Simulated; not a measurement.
Results at the PBE0-D4/def2-TZVP geometry: HOMO–LUMO gap (PBE/def2-TZVPP) 3.17 eV; HOMO energy (ωB97M-V/def2-TZVPP) -11.02 eV; HOMO energy (PBE/def2-TZVPP) -7.68 eV.

**Question.** Which molecule gave them?
A. `CC(C)[O][Ti]([Cl])([Cl])[O]C(C)C`
B. `CC(C)[NH][Ti]([OH])([OH])[OH]`
C. `O[Si](O)(O)[O][Ti]([F])([F])[O][Si](O)(O)O`
D. `[Cl][Ti]([Cl])([Br])[Br]`

**Answer.** D. The others give `CC(C)[NH][Ti]([OH])([OH])[OH]`: 3.43, -9.10, -5.47; `O[Si](O)(O)[O][Ti]([F])([F])[O][Si](O)(O)O`: 4.56, -11.77, -7.56; `CC(C)[O][Ti]([Cl])([Cl])[O]C(C)C`: 4.04, -10.66, -6.98.

Wall-clock time of a run on species here: PBE0-D4/def2-TZVP vibrational analysis, 75 s. It ran on 4 threads of Arm Neoverse V1. Shared host; development build.
